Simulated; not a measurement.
`OB[SiH2][AlH2]` and `OB[CH2][AlH2]` differ in one element.

PBE0-D4/def2-TZVP geometries, multiplicity 1. Each molecule was computed in one conformer, which needn't be the lowest.

| property | `OB[SiH2][AlH2]` |
| --- | --- |
| size of the dipole moment (B3LYP/def2-TZVPP) / D | 1.82 |
| LUMO energy (PBE/def2-TZVPP) / eV | -2.82 |
| LUMO energy (PBE0/def2-TZVPP) / eV | -2.06 |
| HOMO–LUMO gap (B3LYP/def2-TZVPP) / eV | 4.70 |
| LUMO energy (B3LYP/def2-TZVPP) / eV | -2.24 |
| HOMO–LUMO gap (PBE/def2-TZVPP) / eV | 3.26 |

Q: Give the same properties after the change, and the shifts. (Estimate.)

A: the program gave:
```json
{"property": "size of the dipole moment (B3LYP/def2-TZVPP) / D", "`OB[CH2][AlH2]`": "0.98", "shift": "-0.84"}
{"property": "LUMO energy (PBE/def2-TZVPP) / eV", "`OB[CH2][AlH2]`": "-2.22", "shift": "0.60"}
{"property": "LUMO energy (PBE0/def2-TZVPP) / eV", "`OB[CH2][AlH2]`": "-1.43", "shift": "0.63"}
{"property": "HOMO–LUMO gap (B3LYP/def2-TZVPP) / eV", "`OB[CH2][AlH2]`": "6.02", "shift": "1.32"}
{"property": "LUMO energy (B3LYP/def2-TZVPP) / eV", "`OB[CH2][AlH2]`": "-1.65", "shift": "0.59"}
{"property": "HOMO–LUMO gap (PBE/def2-TZVPP) / eV", "`OB[CH2][AlH2]`": "4.43", "shift": "1.17"}
```

With PBE0 the HOMO falls by 0.76 eV and the LUMO rises by 0.63 eV, so the gap widens by about 1.39 eV. PBE moves the HOMO by -0.56 eV and ωB97M-V by -1.01 eV. Dipoles are sizes alone; their direction can turn.

B3LYP here is the variant with VWN-RPA as its local correlation; programs differ in this.

Positive LUMOs are unbound, so they and the gaps depend on the basis.

Wall times of runs on species here (10 atoms): PBE0-D4/def2-TZVPP single point (2 runs), 1.4 to 3.6 s each; B97M-V/def2-TZVPP single point (2 runs), 4.4 to 13 s each; wB97M-V/def2-TZVPP single point (2 runs), 5.5 to 15 s each; PBE0-D4/def2-TZVP relaxation (2 runs), 24 to 91 s each; PBE0-D4/def2-TZVP vibrational analysis (2 runs), 63 s to 2.6 min each. They ran on 2 threads of AMD EPYC 9B45 or Arm Neoverse V1. The hosts were shared, and the program was a development build.
